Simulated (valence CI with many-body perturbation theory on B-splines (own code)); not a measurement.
Results of a calculation; reference values are marked as such.
# Md⁹⁴⁺: what each term of the Hamiltonian does

Method: configuration interaction combined with many-body perturbation theory (CI+MBPT): five valence electrons over a frozen Dirac-Fock core [He], a basis of 9 s, 9 p, 8 d, 6 f, 3 g, 1 h functions for each j, with the one-electron correlation potential Σ1 (screened to all orders), the two-electron term Σ2, the three-electron term Σ3, Breit, model QED; selected single and double excitations, second order for the rest (own B-spline code, finite nucleus).

The last digits are not significant, and no measured levels were compared; by estimate large intervals hold to a few tenths of a per cent, small ones and those within an open d or f shell to about a per cent. Among the levels kept, up to 1500 cm⁻¹ of a level comes from second order outside the variational space, and about a tenth of that is noise between levels of different J, which matters for small intervals.

Each rung adds one term. CI alone is the Dirac-Coulomb CI over the frozen core; QED comes last and gives the full result, which names the levels. Energies are above (2s^2 2p1/2^2 2p3/2) J=3/2 on the same rung, in eV.

Levels are named by their leading jj configuration (3d3/2^4 stands for four electrons in 3d with j = 3/2), which in mixed levels can hold well under half, so a name can repeat and another be missing. Letters in brackets count levels of one name in rising energy.

```tsv
Level	CI alone	Σ1	Σ2	Σ3	Breit	QED	Full
(2s^2 2p1/2 2p3/2^2) J=3/2	6418	+0.6	+0.1	-0.2	-79.4	+1.0	6340
(2s^2 2p1/2 2p3/2^2) J=5/2	6462	+0.6	+0.1	-0.2	-106.2	+1.0	6358
(2s^2 2p1/2 2p3/2^2) J=1/2	6521	+0.6	+0.3	-0.3	-71.5	+0.9	6451
(2s 2p1/2^2 2p3/2^2) J=5/2	7016	0.0	-0.5	-0.3	-39.2	-54.7	6921
(2s 2p1/2^2 2p3/2^2) J=1/2	7156	0.0	-0.4	-0.5	-9.6	-54.8	7091
(2s 2p1/2^2 2p3/2^2) J=3/2	7175	0.0	-0.7	-0.5	-25.4	-54.8	7093
(2s^2 2p3/2^3) J=3/2	12973	+1.3	+0.3	-0.4	-152.1	+1.4	12823
(2s 2p1/2 2p3/2^3) J=3/2 [a]	13471	+0.6	-0.1	-0.5	-99.6	-54.0	13318
(2s 2p1/2 2p3/2^3) J=5/2	13544	+0.6	-0.2	-0.5	-130.9	-53.9	13359
(2s 2p1/2 2p3/2^3) J=1/2	13635	+0.6	-0.3	-0.6	-98.7	-54.1	13482
(2s 2p1/2 2p3/2^3) J=3/2 [b]	13650	+0.6	-0.4	-0.6	-112.8	-54.1	13482
(2p1/2^2 2p3/2^3) J=3/2	14281	-0.1	-1.1	-0.8	-45.8	-109.2	14124
(2s^2 2p1/2^2 3s) J=1/2	16010	+0.2	+0.4	-0.3	-16.1	+7.4	16002
(2s^2 2p1/2^2 3p1/2) J=1/2	16186	+0.1	+0.3	-0.3	+1.1	-9.0	16179
(2s^2 2p1/2^2 3p3/2) J=3/2	18095	+0.2	+0.1	-0.3	-22.5	-8.1	18064
(2s^2 2p1/2^2 3d3/2) J=3/2	18226	+0.3	+0.2	-0.3	-22.2	-11.2	18193
(2s^2 2p1/2^2 3d5/2) J=5/2	18659	+0.3	+0.2	-0.3	-31.6	-10.4	18617
(2s 2p3/2^4) J=1/2	20100	+1.2	0.0	-0.6	-168.0	-53.3	19880
(2p1/2 2p3/2^4) J=1/2	20760	+0.6	-0.6	-0.8	-124.6	-109.3	20525
```

The middle columns are the shifts that each term adds.

Problem. How does the ionisation energy move along the ladder, and which term matters most?

Solution. CI alone 32543, + Σ1 32544, + Σ2 32544, + Σ3 32544, + Breit 32511, + QED 32500 eV. The largest step is Breit, -33 eV. NIST lists 32500 ± 400 eV (theoretical).

The run behind this took 2.9 min on one thread of Arm Neoverse V1. The host was shared with other jobs.
